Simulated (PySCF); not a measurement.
H₇O₇Si₂ (SMILES O[Si](O)(O)O[Si](O)(O)[OH2+]), charge +1, singlet, geometry from GFN2-xTB.

Input for PySCF:
```python
from pyscf import gto, scf, dft

mol = gto.M(
    atom='''
O     2.323233   -1.307642    0.954047
Si    1.383350   -0.656762   -0.165421
O     0.342572   -1.847028   -0.637380
O     2.028803    0.123331   -1.403627
O     0.352110    0.447253    0.488835
Si   -1.167652    0.893471    0.302426
O    -1.588365    1.730262   -0.983489
O    -1.884460    1.358001    1.638170
O    -1.885321   -0.674549   -0.186723
H     2.937890   -0.816768    1.493572
H     0.616886   -2.761417   -0.572797
H     2.764686   -0.175306   -1.932271
H    -1.471880    2.671118   -1.097057
H    -1.671614    1.085797    2.529530
H    -2.578963   -0.651592   -0.860643
H    -1.125341   -1.302794   -0.437057
''',
    basis='pcseg-1',
    charge=1,
    spin=0,
    verbose=4,
)

mf = dft.RKS(mol)
mf.xc = 'm062x'
mf = mf.density_fit(auxbasis='def2-universal-jkfit')
mf.kernel()
```

Give the total energy at the level DF-M062X/pcseg-1 (PySCF).

-1109.555851 Ha

Estimate the number of basis functions that DF-M062X/pcseg-1 returns for this input.

169

What is the computed Mulliken (on the basis functions themselves) charges in atom order (DF-M062X/pcseg-1)?

O1 -0.50, Si2 1.19, O3 -0.61, O4 -0.49, O5 -0.67, Si6 1.24, O7 -0.49, O8 -0.46, O9 -0.41, H10 0.29, H11 0.31, H12 0.29, H13 0.31, H14 0.30, H15 0.34, H16 0.37

What is the computed HOMO-LUMO gap (DF-M062X/pcseg-1)?

11.82 eV
